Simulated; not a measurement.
`C#C[Si](F)(Cl)Cl` + CH₃OH → `CO[Si](F)(Cl)Cl` + `C#C` at 700 K and 1 bar (ligand exchange at the Si–C bond).

Program: an electronic-structure code. Geometries: PBE0-D4/def2-TZVP. ΔE: electronic, gas phase. CBS: MP2 limit from def2 TZ/QZ plus the TZ coupled-cluster correction, frozen cores. This one scheme is used for every species. One conformer a species, not always the lowest.

```json
{"species": "`C#C[Si](F)(Cl)Cl`", "CCSD(T)/CBS energy (Eh)": "-1385.25733", "H − E (kJ/mol)": "140.2", "S (J/(mol·K))": "463.7"}
{"species": "CH₃OH", "CCSD(T)/CBS energy (Eh)": "-115.61712", "H − E (kJ/mol)": "170.8", "S (J/(mol·K))": "288.5"}
{"species": "`CO[Si](F)(Cl)Cl`", "CCSD(T)/CBS energy (Eh)": "-1423.67729", "H − E (kJ/mol)": "209.0", "S (J/(mol·K))": "494.2"}
{"species": "`C#C`", "CCSD(T)/CBS energy (Eh)": "-77.22717", "H − E (kJ/mol)": "102.1", "S (J/(mol·K))": "244.4"}
```

H − E and S are ideal-gas, rigid-rotor, harmonic terms from PBE0-D4/def2-TZVP, for one conformer and one mirror image of each species. 1 Eh = 2625.50 kJ/mol, R = 8.31446 J/(mol·K).

Question: By hand: ΔE, ΔH, ΔS and ΔG.

Answer: ΔE = (-1423.67729) + (-77.22717) − (-1385.25733) − (-115.61712) = -0.03001 Eh = -78.8 kJ/mol. Δ(H − E) = 209.0 + 102.1 − 140.2 − 170.8 = 0.1, so ΔH = -78.7 kJ/mol. ΔS = 494.2 + 244.4 − 463.7 − 288.5 = -13.6 J/(mol·K). ΔG = -78.7 − 700 × (-13.6)/1000 = -69.2 kJ/mol.

Question: By hand: the equilibrium constant, and the temperature at which ΔG would vanish if ΔH and ΔS stayed fixed.

Answer: log₁₀ K = −ΔG/(RT ln 10) = 5.2. ΔG = 0 at ΔH/ΔS = 5787 K, far beyond where these terms or the molecules hold.

The number of gas molecules stays the same, so ΔS is small and ΔH decides. A doubt of 5 kJ/mol in ΔE shifts log₁₀ K by 0.4 here. Other conformers and mirror images would add mixing entropy, several J/(mol·K) or more a flexible species. Modes under 60 cm⁻¹, often nearly free rotors, make the harmonic entropy too high. These are equilibria of isolated gas molecules and say nothing of rates. Largest T1 diagnostic: 0.013 (customary marks: 0.02 for closed shells, 0.045 for open ones).

Wall times of runs on species here (4 to 9 atoms): PBE0-D4/def2-TZVP relaxation (4 runs), 2.4 to 23 s each; PBE0-D4/def2-TZVP vibrational analysis (4 runs), 6 s to 1.7 min each. They ran on 2 to 4 threads (processor not recorded). The program was a development build.
